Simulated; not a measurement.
Two isomers of C2H4F2Si: A = `FC1(F)C[SiH2]1`, B = `C=C[SiH](F)F`.

Gas-phase electronic energies from the program, PBE0-D4/def2-TZVP geometries. CCSD(T)/CBS adds triple-zeta CCSD(T) − MP2 to the extrapolated MP2 energy (def2 sets, frozen cores). DFT in def2-TZVPP. B3LYP here is the variant with VWN-RPA as its local correlation; programs differ in this. Each species was taken in one conformer, which may not be the lowest.

A:

```xyz
9

F     1.599   -0.924    0.818
C     0.896   -0.154   -0.042
F     1.760    0.472   -0.870
C    -0.154    0.731    0.590
Si   -0.849   -0.579   -0.561
H    -0.274    0.608    1.663
H    -0.139    1.767    0.263
H    -1.326   -0.162   -1.895
H    -1.512   -1.757    0.033
```

B:

Z-matrix (Å, degrees):
```
Si
C 1 1.838
F 1 1.589 2 110.2
F 1 1.590 2 108.6 3 -117.6
H 1 1.476 2 115.1 3 121.1
C 2 1.331 1 122.2 3 122.3
H 2 1.089 1 119.1 3 -58.4
H 6 1.086 2 121.7 1 -0.8
H 6 1.086 2 122.1 1 179.5
```

Task: Which isomer does CCSD(T)/CBS put lower? Give the gap. (Best estimate.)

Result: the program gave: B, by 118.8 kcal/mol.

Task: Give E(B) − E(A) in kcal/mol with B3LYP-D4, BLYP-D4, PBE-D4, r2SCAN-D4, ωB97M-V, PBE0-D4, LDA (SPW92). (An estimate is asked.)

Result: Computed: B3LYP-D4 -114.9, BLYP-D4 -112.6, PBE-D4 -103.4, r2SCAN-D4 -110.7, ωB97M-V -112.7, PBE0-D4 -107.1, LDA (SPW92) -97.2. None reverses the order clearly.

Task: Does the order hold for the free energy at 298.15 K (harmonic terms from PBE0-D4)? (Estimate.)

Result: Computed: Yes: G(B) − G(A) = -117.3 kcal/mol, for one conformer each.

Largest T1 diagnostic: 0.013.

From BLYP to BHLYP (50 % exact exchange), in def2-TZVPP and without D4, E(B) − E(A) moves by −6.6 kcal/mol. Leaving LDA and LC-ωPBE aside and taking each functional with its dispersion term where it has one, the values, not all of them listed here, spread over 15.9 kcal/mol, from BHLYP-D4 to PBE-D4. LDA lies +6.0 kcal/mol from PBE without D4.

Wall-clock times of runs on species here (9 atoms): BLYP-D4/def2-TZVPP single point (2 runs), 3.1 to 3.3 s each; PBE-D4/def2-TZVPP single point (2 runs), 3.7 to 4 s each; BHLYP-D4/def2-TZVPP single point (2 runs), 4.2 to 4.9 s each; B97M-V/def2-TZVPP single point (2 runs), 14 s each; PBE0-D4/def2-TZVP relaxation (2 runs), 39 to 66 s each; CCSD(T)/def2-TZVPP single point (2 runs), 3.2 to 3.7 min each. They ran on 2 threads of Arm Neoverse V2 (where recorded). Some hosts were shared, so the times are rough. The program was a development build.
